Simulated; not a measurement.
A structure relaxed at PBE-D4/def2-SVP, charge 0, singlet:

```xyz
7

Ag   -0.556    0.259    0.054
C    -2.372    1.122    0.235
O    -3.399    1.616    0.338
C     1.314   -0.623   -0.130
H     1.292   -1.675    0.223
H     2.071   -0.075    0.469
H     1.649   -0.623   -1.188
```

(1) Give its formula, name or SMILES and point group.

(2) Summarise the bond lengths by kind (pairs closer than 1.2 times the sum of covalent radii, bridged metal pairs left out).

Results:

(1) Ag(CO)Me (C2H3AgO). Point group C3v (tolerance 0.1 Å).

(2) 2 × Ag–C 2.02 to 2.08 Å; 1 × C–O 1.14 Å; 3 × C–H 1.11 Å. The metal has 2 neighbours: C 2.02 Å, C 2.08 Å.

In the def2 sets Ag takes a core potential; there is no spin–orbit coupling.

The PBE-D4/def2-SVP relaxation behind this (7 atoms in its input) took 38 s of wall time on 4 threads of Intel Xeon at 2.5 GHz. The host was shared with other jobs. The program was a development build.
